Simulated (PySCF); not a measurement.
## Unknown compound

Molecular formula: C$_{6}$H$_{7}$BO$_{2}$. Simulated spectra:

¹H NMR (400 MHz, computed): δ 8.08 (d, 2H), 7.76 (m, 1H), 7.68 (m, 2H), 4.30 (br s, 2H).

¹³C{¹H} NMR (computed): δ 140.9 (CH, 2C), 138.2 (CH), 137.2 (C), 134.5 (CH, 2C).

[PySCF 2.14: geometry from PBE0-D3(BJ)/def2-TZVP; B97-2/pcSseg-2 with gauge-including orbitals; no solvent; fast rotation and ring inversion assumed for equivalent nuclei; one computed conformer; non-relativistic]

Shifts are taken against calculated references (same method and geometry level): TMS for ¹H (σref 31.64), ¹³C (σref 185.38).

Propose a structure and justify it.

Results:


4 carbon signals for 6 carbons: some carbons are equivalent by symmetry or fast rotation. Carbon types of the structure: 1 × C, 5 × CH, leaving 2 H on heteroatoms. δC 140.9, 138.2, 134.5: aromatic CH. δC 137.2: substituted aromatic carbon. δH 8.08, 7.76, 7.68: hydrogen on an aromatic CH; it sits in the deshielding region of the aromatic ring current. δH 4.30: hydrogen on an oxygen bonded to B; exchangeable; this is the value without hydrogen bonding to other molecules.

The compound is `OB(O)c1ccccc1`.

The data come from this structure; uniqueness wasn't tested.

The OH or NH signal is concentration- and solvent-dependent in practice; the value given is the gas-phase one. A carbon bonded to boron is broadened by the quadrupolar boron nucleus and is often missing from a measured spectrum. Shifts are as computed. Against solution values, carbons near 30 ppm lie about +3 ppm off and those near 130 ppm about +7 ppm. Of 1309 compounds with measured shifts, 239 miss one by over three times the rms of a fit or turn the order of signals round; such compounds aren't used in these exercises. Multiplicities follow the n + 1 count of equivalent neighbours, as no J values were calculated; m marks all less simple cases, F and P coupling included.

Timing: the B97-2/pcSseg-2 NMR shielding run behind this (16 atoms in its input) took 2.9 min on 2 threads of Intel Xeon at 2.5 GHz, with a peak memory of 2.7 GiB. The host was shared, so the time is rough.
